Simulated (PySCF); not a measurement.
Someone meant to run CCSD/3-21G run with PySCF on BF, triplet, geometry from GFN2-xTB (the spin is typed, not shown lowest).

PySCF was given this input:
```python
from pyscf import gto, scf, cc

mol = gto.M(
    atom='''
B    -0.000000   -0.000000   -0.862122
F     0.000000    0.000000    0.478957
''',
    basis='3-21g',
    charge=0,
    spin=2,
    verbose=4,
)

mf = scf.UHF(mol)
mf.kernel()

mycc = cc.CCSD(mf, frozen=4)
mycc.kernel()
print('E(CCSD) = %.10f' % mycc.e_tot)
mf.analyze()
```

What the program printed (banner, timings and long lists left out):

```
PySCF version 2.14.0

[INPUT] verbose = 4
[INPUT] num. atoms = 2
[INPUT] num. electrons = 14
[INPUT] charge = 0
[INPUT] spin (= nelec alpha-beta = 2S) = 2
[INPUT] symmetry False subgroup None
[INPUT] Mole.unit = angstrom
[INPUT] Symbol           X                Y                Z      unit          X                Y                Z       unit  Magmom
[...]
nuclear repulsion = 17.7565784651016
number of shells = 10
number of NR pGTOs = 30
number of NR cGTOs = 18
basis = 3-21g
ecp = {}

******** <class 'pyscf.scf.uhf.UHF'> ********
method = UHF
initial guess = minao
damping factor = 0
level_shift factor = 0
DIIS = <class 'pyscf.scf.diis.CDIIS'>
diis_start_cycle = 1
diis_space = 8
diis_damp = 0
SCF conv_tol = 1e-09
SCF conv_tol_grad = None
SCF max_cycles = 50
direct_scf = True
direct_scf_tol = 1e-13
number electrons alpha = 8  beta = 6
Set gradient conv threshold to 3.16228e-05
init E= -123.291176119546

cycle= 1 E= -123.269327784476  delta_E= 0.0218  |g|= 0.294  |ddm|= 1.18
cycle= 2 E= -123.324912907251  delta_E= -0.0556  |g|= 0.155  |ddm|= 0.391
cycle= 3 E= -123.334771696093  delta_E= -0.00986  |g|= 0.045  |ddm|= 0.0914
cycle= 4 E= -123.337225463356  delta_E= -0.00245  |g|= 0.0162  |ddm|= 0.0729
cycle= 5 E= -123.337704226425  delta_E= -0.000479  |g|= 0.00688  |ddm|= 0.0347
cycle= 6 E= -123.337788480741  delta_E= -8.43e-05  |g|= 0.00137  |ddm|= 0.0155
cycle= 7 E= -123.337791527803  delta_E= -3.05e-06  |g|= 0.000407  |ddm|= 0.00257
cycle= 8 E= -123.337791832525  delta_E= -3.05e-07  |g|= 0.000113  |ddm|= 0.000777
cycle= 9 E= -123.337791858925  delta_E= -2.64e-08  |g|= 1.76e-05  |ddm|= 0.000258
cycle= 10 E= -123.337791859378  delta_E= -4.52e-10  |g|= 4.81e-06  |ddm|= 3.2e-05
Extra cycle  E= -123.337791859409  delta_E= -3.1e-11  |g|= 2.41e-06  |ddm|= 7.36e-06
converged SCF energy = -123.337791859409  <S^2> = 2.0045493  2S+1 = 3.0030313

******** <class 'pyscf.cc.uccsd.UCCSD'> ********
CC2 = 0
CCSD nocc = (np.int64(4), np.int64(2)), nmo = (14, 14)
frozen orbitals 4
max_cycle = 50
direct = 0
conv_tol = 1e-07
conv_tol_normt = 1e-06
diis_space = 6
diis_start_cycle = 0
diis_start_energy_diff = 1e+09
Init t2, MP2 energy = -0.0476073699945599
Init E_corr(UCCSD) = -0.0476073699987678
cycle = 1  E_corr(UCCSD) = -0.0521079350743531  dE = -0.00450056508  norm(t1,t2) = 0.0381505
cycle = 2  E_corr(UCCSD) = -0.0538173581190576  dE = -0.00170942304  norm(t1,t2) = 0.0159829
cycle = 3  E_corr(UCCSD) = -0.0549814068458542  dE = -0.00116404873  norm(t1,t2) = 0.00943204
[...]
cycle = 6  E_corr(UCCSD) = -0.0550516521868433  dE = -2.01784524e-05  norm(t1,t2) = 0.000317651
cycle = 7  E_corr(UCCSD) = -0.0550483611042138  dE = 3.29108263e-06  norm(t1,t2) = 6.91515e-05
cycle = 8  E_corr(UCCSD) = -0.0550486639528665  dE = -3.02848653e-07  norm(t1,t2) = 1.9523e-05
cycle = 9  E_corr(UCCSD) = -0.0550488994237143  dE = -2.35470848e-07  norm(t1,t2) = 6.63281e-06
cycle = 10  E_corr(UCCSD) = -0.0550489192576635  dE = -1.98339492e-08  norm(t1,t2) = 2.14424e-06
cycle = 11  E_corr(UCCSD) = -0.0550488634528567  dE = 5.58048068e-08  norm(t1,t2) = 7.19915e-07
UCCSD converged
E(UCCSD) = -123.3928407228615  E_corr = -0.05504886345285666
E(CCSD) = -123.3928407229
**** SCF Summaries ****
Total Energy =                        -123.337791859408625
Nuclear Repulsion Energy =              17.756578465101608
One-electron Energy =                 -206.358633460560895
Two-electron Energy =                   65.264263136050644
Two-electron Coulomb Energy =           79.217329186557862
DFT Exchange-Correlation Energy =      -13.953066050507218
**** MO energy ****
                             alpha | beta                alpha | beta
[...]
To work with the spin densities directly, `use mulliken_meta_spin()` only printing them here.

 ** Mulliken spin pop alpha/beta on meta-lowdin orthogonal AOs **
 ** Mulliken Spin Density (per AO)  **
spin_pop of  0 B 1s        0.00015
spin_pop of  0 B 2s        0.70394
spin_pop of  0 B 3s        0.00287
spin_pop of  0 B 2px       0.73813
spin_pop of  0 B 2py       0.22886
spin_pop of  0 B 2pz       0.27237
spin_pop of  0 B 3px       0.00036
spin_pop of  0 B 3py       0.00009
spin_pop of  0 B 3pz       0.00073
spin_pop of  1 F 1s        0.00000
spin_pop of  1 F 2s        0.00284
spin_pop of  1 F 3s        0.00000
spin_pop of  1 F 2px       0.04392
spin_pop of  1 F 2py      -0.01232
spin_pop of  1 F 2pz       0.01711
spin_pop of  1 F 3px       0.00075
spin_pop of  1 F 3py       0.00021
spin_pop of  1 F 3pz       0.00000
 ** Mulliken Spin Density (per atom)  **
spin density of  0 B =      1.94749
spin density of  1 F =      0.05251
 ** Mulliken pop alpha/beta on meta-lowdin orthogonal AOs **
 ** Mulliken pop       alpha | beta **
[...]
In total             8.00000 | 6.00000
 ** Mulliken atomic charges   ( Nelec_alpha | Nelec_beta ) **
charge of  0B =      0.24483  (     3.35133      1.40384 )
charge of  1F =     -0.24483  (     4.64867      4.59616 )
Dipole moment(X, Y, Z, Debye): -0.00000, -0.00000, -1.41073
```

Task: What went wrong, and how is it mended?

Result: frozen counts orbitals, but was given the number of core electrons, so frozen=4 froze valence orbitals along with the B and F 1s cores. The run ends without an error, but with the wrong result: -123.39284 Eh against -123.48600 Eh for the correct input (58.46 kcal/mol). Mend: give the number of core orbitals, or none as in the mended run.
```diff
-mycc = cc.CCSD(mf, frozen=4)
+mycc = cc.CCSD(mf)
 mycc.kernel()
```
